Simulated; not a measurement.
Results at the PBE0-D4/def2-TZVP geometry: HOMO–LUMO gap (ωB97M-V/def2-TZVPP) 10.77 eV; size of the dipole moment (ωB97M-V/def2-TZVPP) 2.76 D; LUMO energy (B3LYP/def2-TZVPP) -3.57 eV.

Q: Which molecule gave them?
A. `BC#N`
B. `OB(F)Br`
C. `FB(F)[SeH]`
D. `BNC(C)C`

A: A. The others give `OB(F)Br`: 12.89, 1.85, -0.01; `FB(F)[SeH]`: 11.70, 1.06, -0.40; `BNC(C)C`: 12.21, 2.09, 0.03.

B3LYP here is the variant with VWN-RPA as its local correlation; programs differ in this.

Wall times of runs on species here: PBE0-D4/def2-TZVP vibrational analysis (4 runs), 11 s to 2.9 min each. They ran on 2 to 4 threads of Arm Neoverse V2 (where recorded). Some shared hosts; development build.
